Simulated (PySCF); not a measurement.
C2H3F3O2S.
SMILES with atom numbers: `[CH3:1][S:2](=[O:3])(=[O:4])[C:5]([F:6])([F:7])[F:8]` (hydrogens: H9, H10, H11 on C1)

Geometry (PBE0-D3(BJ)/def2-SVP, Å), atoms numbered from 1 in this order:
```xyz
11
C2H3F3O2S angstrom
C     -1.2503   -0.2706   -0.7003
S     -0.1534   -0.4571    0.6849
O     -0.7322    0.2051    1.8405
O      0.3389   -1.8225    0.7274
C      1.2999    0.5913    0.1607
F      2.1601    0.6501    1.1533
F      0.8865    1.8124   -0.1476
F      1.8763    0.0527   -0.9014
H     -1.5209    0.7870   -0.8043
H     -2.1322   -0.8706   -0.4363
H     -0.7668   -0.6704   -1.6000
```

All values: PBE0/pcSseg-1 and CAM-B3LYP/def2-SVPD (PySCF, non-relativistic), on one gas-phase PBE0-D3(BJ)/def2-SVP geometry that isn't relaxed in the solvent. The solvent is an IEF-PCM continuum (cavity from Bondi-type radii × 1.2). The model holds no explicit solvent molecules, cavitation or dispersion.

Gas phase at PBE0/pcSseg-1: HOMO -9.09 eV, LUMO 0.62 eV, dipole 3.82 D.

What does the continuum do to the energy, the frontier levels and the dipole at PBE0/pcSseg-1 in chloroform and dichloromethane?

| solvent | ε | E(solvent) − E(gas) (kcal/mol) | polarisation term (kcal/mol) | distortion of the solute (kcal/mol) | HOMO (eV) | LUMO (eV) | dipole (D) |
| --- | --- | --- | --- | --- | --- | --- | --- |
| chloroform | 4.711 | -5.95 | -6.66 | 0.71 | -9.03 | 0.77 | 4.54 |
| dichloromethane | 8.93 | -7.09 | -8.09 | 1.00 | -9.03 | 0.79 | 4.68 |

Polarisation term: ½ Σ q·V over the induced surface charges. Distortion: the rise of the solute's own energy as its density leaves the gas-phase optimum. From chloroform to dichloromethane the lowering changes by a factor 1.19, Onsager's factor (ε − 1)/(2ε + 1) by 1.18 and ε itself by 1.9.

Which radius a makes the point-dipole formula ΔE = −[(ε − 1)/(2ε + 1)]·μ²/a³ give the value in dichloromethane, with the gas-phase dipole?

μ = 1.503 au and |ΔE| = 0.01129 Eh give a = 2.32 Å; the farthest nucleus lies 2.53 Å from the centroid of the nuclei, so such a sphere wouldn't even hold the nuclei. The formula assumes a rigid point dipole at the centre of a sphere.

Give the dipole vector in the frame of the coordinates (D, pointing from negative to positive charge), gas and dichloromethane.

Gas (-1.48, 1.07, -3.36), solvent (-1.82, 1.31, -4.11). Its length changes by +23 % and its direction by less than 1°.

Which ESP-fitted charges (PBE0/pcSseg-1) respond most in chloroform (means over atoms taken as equivalent)?

| atoms | environment | gas (e) | solvent (e) | change |
| --- | --- | --- | --- | --- |
| O3/O4 | sulfonyl oxygen | -0.472 | -0.511 | -0.039 |
| C1 | S-methyl carbon | -0.620 | -0.590 | +0.030 |
| S2 | sulfonyl sulfur | +0.909 | +0.937 | +0.028 |
| H9/H10/H11 | methyl hydrogen | +0.222 | +0.229 | +0.007 |
| C5 | CF3 carbon | +0.320 | +0.323 | +0.003 |
| F6/F7/F8 | fluorine of a CF3 group | -0.111 | -0.111 | 0.000 |

Gas phase at CAM-B3LYP/def2-SVPD: HOMO -10.70 eV, LUMO 0.69 eV, dipole 4.03 D.

What does the continuum do to the energy, the frontier levels and the dipole at CAM-B3LYP/def2-SVPD in chloroform and dichloromethane?

```tsv
solvent	ε	E(solvent) − E(gas) (kcal/mol)	polarisation term (kcal/mol)	distortion of the solute (kcal/mol)	HOMO (eV)	LUMO (eV)	dipole (D)
chloroform	4.711	-6.27	-7.12	0.85	-10.64	0.89	4.88
dichloromethane	8.93	-7.48	-8.71	1.23	-10.63	0.89	5.06
```

The atom shares or the degeneracy of the LUMO differ from the gas phase in chloroform and dichloromethane, so that column needn't follow one orbital.

How does the static polarisability (CAM-B3LYP/def2-SVPD, frozen core, with the continuum's full static response) change?

| medium | isotropic (au) | principal values (au) | ⟨r²⟩ of the electrons (bohr²) |
| --- | --- | --- | --- |
| gas | 55.0 | 53.5, 54.2, 57.5 | 905.0 |
| chloroform | 65.9 | 65.0, 65.3, 67.4 | 904.9 |
| dichloromethane | 68.4 | 67.4, 68.1, 69.6 | 904.9 |

The isotropic value in dichloromethane is 1.24 times the gas-phase one; no cavity-field correction is applied. ⟨r²⟩ is taken about the centre of nuclear charge.

The run took about 40 s of CPU time (one thread, shared machine). This is the whole shielding run at PBE0/pcSseg-1 in dichloromethane, SCF included.
